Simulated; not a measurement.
The gradient vanishes at this geometry of GaHCl (point group C∞v).

```xyz
3

Ga     0.0000     0.0000     0.1523
H      0.0000     0.0000     1.9828
Cl     0.0000     0.0000    -2.1351
```
Charge 0, spin multiplicity 2.

Problem. A frequency calculation with PBE-D3(BJ)/def2-TZVP, unrestricted follows. What does it show?

Solution. Saddle of order 2, 635i, 635i cm⁻¹. Harmonic wavenumbers (cm⁻¹): 635i, 635i, 304, 960. The lowest imaginary mode moves mainly H2. Stepping along it and relaxing lowers the energy by 0.85 eV: the bonds are kept, in a shape that is bent, 115° (that point against this one: Ga–H 1.62 against 1.83 Å; Cl–Ga 2.19 against 2.29 Å; sorted bond angles differing by up to 65°), and the point group is then Cs (minimum). The finite-difference Hessian keeps the D3 coordination weights fixed. At the final point <S²> = 0.75.
